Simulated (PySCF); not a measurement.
Ligand exchange on a metal centre used in film growth or etching (Ta F-CH3). Isolated molecules, 0 K electronic values unless said otherwise.

These are B3LYP-D3(BJ)/def2-TZVP // PBE-D3(BJ)/def2-SVP (PySCF) values and carry that method's errors. All candidates: neutral, multiplicity 1. B3LYP has the VWN-RPA correlation part, as in Gaussian. 

The HOMO is -9.55 eV and the dipole moment comes out as 1.98 D. The HOMO–LUMO gap is 6.72 eV.

Problem. Identify which member has these values.
(A) [Ta(CH3)5]
(B) [Ta(F)4(CH3)]
(C) [Ta(F)(CH3)4]
(D) [Ta(F)5]

Solution. B, [Ta(F)4(CH3)]. The others give [Ta(F)5]: -11.95 eV, 0.00 D, 8.88 eV; [Ta(F)(CH3)4]: -7.27 eV, 0.44 D, 5.03 eV; [Ta(CH3)5]: -6.96 eV, 1.32 D, 5.20 eV
